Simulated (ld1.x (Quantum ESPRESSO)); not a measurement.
## Scattering properties, TM potential for cadmium

ld1.x (Quantum ESPRESSO) 7.5 input, shortened:

```
&input
   title='Cd', zed=48., rel=1, dft='BLYP', iswitch=3,
   config='[Kr] 4d10 5s1 5p1'
 /
 &inputp
   pseudotype=2, tm=.true., lloc=1,
   nlcc=.true., rcore=1.10
 /
3
5S  1  0   1.00   0.00  2.10  2.10  0.0
4D  3  2  10.00   0.00  1.55  1.55  0.0
5P  2  1   1.00   0.00  3.15  3.15  0.0
 &test
   configts(1)='4d10 5s1 5p1'
 /
```

The phase is arctan(r·u′/u) with u = r·R(r), unwrapped; energies in Ry, scanned from -3 to 5 Ry. A pole is an energy at which the radial function vanishes at the test radius. The pseudo phase is shifted by a multiple of π to meet the all-electron one at the reference energy, and phase errors are pseudo minus all-electron; the curves can meet again beyond the range given. Levels narrower than the energy grid can be missing from the lists of poles.

Question: For each channel, where are the poles, and over which energies does the pseudopotential scatter like the atom?

Answer:

```
channel  radius (bohr)  reference energy (Ry)  poles, all-electron  poles, pseudo  unbroken range about the reference energy with phases within 0.05 rad  phase error 1 Ry above the reference energy (rad)
      s           3.40                  -0.51           0.06, 4.60     0.03, 1.45                                                              below 0.5                                             -0.045
      p           3.40                  -0.15                 0.87     0.84, 4.57                                                              below 1.8                                             -0.009
      d           3.40                  -0.99          -0.96, 2.40    -0.96, 2.97                                                              below 0.3                                             +0.022
```

Phases in the s channel:

| E (Ry) | all-electron | pseudo |
| --- | --- | --- |
| -3.00 | 1.379 | 1.379 |
| -2.52 | 1.355 | 1.355 |
| -2.04 | 1.317 | 1.317 |
| -1.56 | 1.248 | 1.246 |
| -1.08 | 1.050 | 1.045 |
| -0.60 | -0.537 | -0.538 |
| -0.12 | -1.492 | -1.498 |
| 0.36 | -1.660 | -1.689 |
| 0.84 | -1.773 | -2.002 |
| 1.32 | -1.939 | -4.623 |
| 1.80 | -2.450 | -4.848 |
| 2.28 | -3.931 | -5.031 |
| 2.76 | -4.418 | -5.559 |
| 3.24 | -4.564 | -7.090 |
| 3.72 | -4.636 | -7.552 |
| 4.20 | -4.682 | -7.689 |
| 4.68 | -4.718 | -7.757 |

Cost: the calculation behind this took 1.5 s of wall time on one thread (processor not recorded).
